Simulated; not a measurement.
Computed order of ionisation of meitnerium. At each step one electron was removed from each of the four highest sub-shells of the ion before, moves of one valence electron (up to charge 6) and the configuration listed by NIST were tried, and the lowest configuration was kept. Code: a radial shooting solver on a logarithmic mesh with Libxc functionals. Model: scalar-relativistic Kohn-Sham, LDA (Slater exchange, Perdew-Wang correlation), spin-polarised, spherical densities, finite nucleus; Fermi nuclear charge, rms radius of each element as measured or else 0.836 A^(1/3) + 0.57 fm. Open shells are filled with parallel spins first.

| species | lowest configuration found | NIST configuration | margin to the next tried (eV) | IE (eV) | NIST IE (eV) | kind |
|---|---|---|---|---|---|---|
| Mt | [Rn] 5f14 6d7 7s2 | - | 2.501 | 9.721 | - |  |
| Mt+ | [Rn] 5f14 6d6 7s2 | - | 1.565 | 19.283 | - |  |
| Mt2+ | [Rn] 5f14 6d5 7s2 | - | 0.370 | 28.774 | - |  |
| Mt3+ | [Rn] 5f14 6d5 7s1 | - | 2.036 | 40.871 | - |  |
| Mt4+ | [Rn] 5f14 6d5 | same | 2.517 | 54.138 | 50 | theory |
| Mt5+ | [Rn] 5f14 6d4 | - | 4.208 | 67.075 | - |  |
| Mt6+ | [Rn] 5f14 6d3 | - | 6.009 | 80.545 | - |  |
| Mt7+ | [Rn] 5f14 6d2 | same | 49.740 | 94.470 | 94 | theory |
| Mt8+ | [Rn] 5f14 6d1 | same | 51.707 | 108.76 | 109 | theory |
| Mt9+ | [Rn] 5f14 | same | 53.847 | 179.54 | 187 | theory |
| Mt10+ | [Hg] 5f14 6p5 | [Rn] 5f13 lies 7.901 eV higher | 7.901 | 197.86 | 202 | theory |
| Mt11+ | [Hg] 5f14 6p4 | differs (not computed) | 10.366 | 216.37 | 236 | theory |
| Mt12+ | [Hg] 5f14 6p3 | differs (not computed) | 13.042 | 238.49 | 257 | theory |
| Mt13+ | [Hg] 5f14 6p2 | differs (not computed) | 12.491 | 257.85 | 289 | theory |

Reference values: NIST Atomic Spectra Database (exp. = measured, semi-emp. = semi-empirical, theory = theoretical value adopted there). Open shells are spherical and high-spin; term and fine-structure splittings are not resolved. Spin-orbit splitting is averaged out at the scalar-relativistic level.

Beside tabulated values, note that scalar-relativistic runs lack spin-orbit coupling.

Time and hardware: 15 timed runs behind this needed 0.32 to 3.9 s of wall time each (median 0.35 s), on one thread (processor not recorded).
